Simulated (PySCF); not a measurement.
Someone meant to run MP2/STO-3G in PySCF on hexafluorodisilane (F₆Si₂), singlet, at a GFN2-xTB geometry.

Input for PySCF:
```python
from pyscf import gto, scf, mp

mol = gto.M(
    atom='''
F     1.911441   -0.243364   -1.231866
Si    1.115525   -0.053407    0.123009
F     1.760754    1.235594    0.776775
F     1.613185   -1.245272    1.037911
Si   -1.115525    0.053407   -0.123009
F    -1.613185    1.245272   -1.037911
F    -1.760754   -1.235594   -0.776775
F    -1.911441    0.243364    1.231866
''',
    basis='sto-3g',
    charge=1,
    spin=0,
    verbose=4,
)

mf = scf.RHF(mol)
mf.kernel()

pt = mp.MP2(mf)
pt.kernel()
print('E(MP2) = %.10f' % pt.e_tot)
mf.analyze()
```

Output, abridged:

```
Traceback (most recent call last):
  File "input.py", line 3, in <module>
  File "site-packages/pyscf/gto/mole.py", line 119, in M
  File "site-packages/pyscf/gto/mole.py", line 2604, in build
  File "site-packages/pyscf/gto/mole.py", line 2392, in nelec
RuntimeError: Electron number 81 and spin 0 are not consistent
Note mol.spin = 2S = Nalpha - Nbeta, not 2S+1
```

Problem. Why isn't this the intended calculation, and what should change?

Solution. The charge was typed as 1. The program stops before any SCF cycle: `RuntimeError: Electron number 81 and spin 0 are not consistent`. Mend: charge=0.
```diff
     basis='sto-3g',
-    charge=1,
+    charge=0,
     spin=0,
```
The mended run converges to -1159.72916 Eh.
